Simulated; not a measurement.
Reactions of `O[SiH](O)[CH2][GeH3]`.

Gas-phase electronic energies from the program, PBE0-D4/def2-TZVP geometries. CCSD(T)/CBS adds triple-zeta CCSD(T) − MP2 to the extrapolated MP2 energy (def2 sets, frozen cores). This one scheme is used for every species. Functionals use def2-TZVPP. def2 core potentials past Kr. For Br, Ge, Sb, Se outer-core shells are correlated without core-valence functions, which leaves a few kJ/mol of doubt a bond. Scalar relativity is left out up to krypton. One conformer a species, not always the lowest.

```json
{"reaction": "`O[SiH](O)[CH2][GeH3]` + `S[SiH2]Cl` → `O[SiH](O)[SiH2]Cl` + `S[CH2][GeH3]`", "CCSD(T)/CBS(def2) (kcal/mol)": "?"}
{"reaction": "`O[SiH](O)[CH2][GeH3]` + `BrCBr` → `O[SiH](O)Br` + `[GeH3][CH2]CBr`", "CCSD(T)/CBS(def2) (kcal/mol)": "-30.2"}
{"reaction": "`O[SiH](O)[CH2][GeH3]` + `C[SiH3]` → `O[SiH](O)[SiH3]` + `C[CH2][GeH3]`", "CCSD(T)/CBS(def2) (kcal/mol)": "18.1"}
{"reaction": "`O[SiH](O)[CH2][GeH3]` + `C=C[SiH3]` → `C=[C]([SiH3])[GeH3]` + `C[SiH](O)O`", "CCSD(T)/CBS(def2) (kcal/mol)": "?"}
{"reaction": "`O[SiH](O)[CH2][GeH3]` + H–F → `O[SiH](O)F` + `[CH3][GeH3]`", "CCSD(T)/CBS(def2) (kcal/mol)": "?"}
{"reaction": "`O[SiH](O)[CH2][GeH3]` + `[NH2][SbH2]` → `O[SiH2][CH2][GeH3]` + `[NH2][SbH][OH]`", "CCSD(T)/CBS(def2) (kcal/mol)": "22.5"}
{"reaction": "`O[SiH](O)[CH2][GeH3]` + `C[SeH]` → `C[Se][GeH3]` + `C[SiH](O)O`", "CCSD(T)/CBS(def2) (kcal/mol)": "-15.0"}
{"reaction": "`O[SiH](O)[CH2][GeH3]` + `[OH][GeH2][OH]` → `[OH][GeH2][O][SiH](O)O` + `[CH3][GeH3]`", "CCSD(T)/CBS(def2) (kcal/mol)": "-31.9"}
{"reaction": "`O[SiH](O)[CH2][GeH3]` + `[CH3][AlH2]` → `[CH3][AlH][CH2][GeH3]` + `O[SiH2]O`", "CCSD(T)/CBS(def2) (kcal/mol)": "0.4"}
{"reaction": "`O[SiH](O)[CH2][GeH3]` + `N[SiH](O)Cl` → `O[SiH](O)N[SiH](O)Cl` + `[CH3][GeH3]`", "CCSD(T)/CBS(def2) (kcal/mol)": "-17.5"}
```

Task: Fill in the missing values. (An estimate is asked.)

Result: Computed: `O[SiH](O)[CH2][GeH3]` + `S[SiH2]Cl` → `O[SiH](O)[SiH2]Cl` + `S[CH2][GeH3]`: +35.9 kcal/mol; `O[SiH](O)[CH2][GeH3]` + `C=C[SiH3]` → `C=[C]([SiH3])[GeH3]` + `C[SiH](O)O`: -0.1 kcal/mol; `O[SiH](O)[CH2][GeH3]` + H–F → `O[SiH](O)F` + `[CH3][GeH3]`: -35.4 kcal/mol.

Largest T1 diagnostic: 0.014, for `[NH2][SbH][OH]`.

Wall-clock times of runs on species here (2 to 13 atoms): PBE0-D4/def2-TZVPP single point (28 runs), 0.15 to 7 s each on 2 to 4 threads, plus one NVIDIA H100 GPU for 3 of the runs; CCSD(T)/def2-TZVPP single point (28 runs), 0.25 s to 6.7 min each on 2 to 4 threads, plus one NVIDIA H100 GPU for 7 of the runs; PBE0-D4/def2-TZVP relaxation (28 runs), 0.76 to 93 s each on 2 to 4 threads, plus one NVIDIA H100 GPU for 6 of the runs; PBE0-D4/def2-TZVP vibrational analysis (21 runs), 1.2 s to 4.9 min each on 2 to 4 threads, plus one NVIDIA H100 GPU for one of the runs. They ran on various AMD EPYC, Arm Neoverse and Intel Xeon processors (where recorded). Some hosts and some GPUs were shared with other jobs. The program was a development build.
